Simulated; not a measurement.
One change: `CBC(C)N` becomes `CBCC`.

PBE0-D4/def2-TZVP geometries, multiplicity 1. Each molecule was computed in one conformer, which needn't be the lowest.

```csv
property,`CBC(C)N`
HOMO energy (B3LYP/def2-TZVPP) / eV,-6.51
size of the dipole moment (ωB97M-V/def2-TZVPP) / D,1.25
LUMO energy (ωB97M-V/def2-TZVPP) / eV,1.18
LUMO energy (B3LYP/def2-TZVPP) / eV,-0.96
HOMO–LUMO gap (ωB97M-V/def2-TZVPP) / eV,10.32
size of the dipole moment (B3LYP/def2-TZVPP) / D,1.23
```

**Question.** Give the same properties after the change, and the shifts. (Estimate.)

**Answer.** The program gave:
```csv
property,`CBCC`,shift
HOMO energy (B3LYP/def2-TZVPP) / eV,-8.20,-1.69
size of the dipole moment (ωB97M-V/def2-TZVPP) / D,0.37,-0.88
LUMO energy (ωB97M-V/def2-TZVPP) / eV,1.34,0.16
LUMO energy (B3LYP/def2-TZVPP) / eV,-0.82,0.14
HOMO–LUMO gap (ωB97M-V/def2-TZVPP) / eV,12.04,1.72
size of the dipole moment (B3LYP/def2-TZVPP) / D,0.35,-0.88
```

With PBE0 the HOMO falls by 1.65 eV and the LUMO rises by 0.13 eV, so the gap widens by about 1.78 eV. PBE moves the HOMO by -1.72 eV and ωB97M-V by -1.56 eV. Dipoles are sizes alone; their direction can turn.

B3LYP here is the variant with VWN-RPA as its local correlation; programs differ in this.

Positive LUMOs are unbound, so they and the gaps depend on the basis.

Wall-clock times of runs on species here (13 to 15 atoms): PBE0-D4/def2-TZVPP single point (2 runs), 3.1 to 3.4 s each on 2 to 4 threads; PBE0-D4/def2-TZVP vibrational analysis, 2.7 min on 2 threads. The processor was Arm Neoverse V1 (where recorded). Some hosts were shared with other jobs. The program was a development build.
